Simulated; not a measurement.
The numbers below are computed, except where a source is named.
Md1.25+, configuration [Xe] 4f14 5d10 5f13 6s(up 1, down 0.75) 6p6 7s1 (fractional occupations, a model configuration). Level of theory: scalar-relativistic Kohn-Sham, PBE, spin-polarised, spherical densities, point nucleus; open shells are filled with parallel spins first (spin-orbit coupling, left out, can overturn this in heavy ions) (a radial shooting solver on a logarithmic mesh with Libxc functionals).

Unscreened Slater integrals over Kohn-Sham orbitals (hartree). They are taken over the spin-up orbitals.

integral,value
"F0(7s,7s)",0.27200
"F0(7s,5f)",0.34444
"G3(7s,5f)",0.018698
"F0(7s,6p)",0.33228
"G1(7s,6p)",0.037202
"F0(7s,6s)",0.34092
"G0(7s,6s)",0.012916
"F0(5f,5f)",0.85429
"F2(5f,5f)",0.41876
"F4(5f,5f)",0.27226
"F6(5f,5f)",0.19958
"F0(5f,6p)",0.65527
"F2(5f,6p)",0.27943
"G2(5f,6p)",0.17818
"G4(5f,6p)",0.13116
"F0(5f,6s)",0.77656
"G3(5f,6s)",0.23648
"F0(6p,6p)",0.57327
"F2(6p,6p)",0.31190
"F0(6p,6s)",0.63569
"G1(6p,6s)",0.38038
"F0(6s,6s)",0.73460

Derived for the open shells (J is the average intra-shell exchange parameter used in DFT+U). 5f: F4/F2 = 0.650, F6/F2 = 0.477, J = (286 F2 + 195 F4 + 250 F6)/6435 = 0.03462 hartree.

Cost: the run behind this took 0.4 s of wall time on one thread of Arm Neoverse V2. The host was shared, so the time is rough.
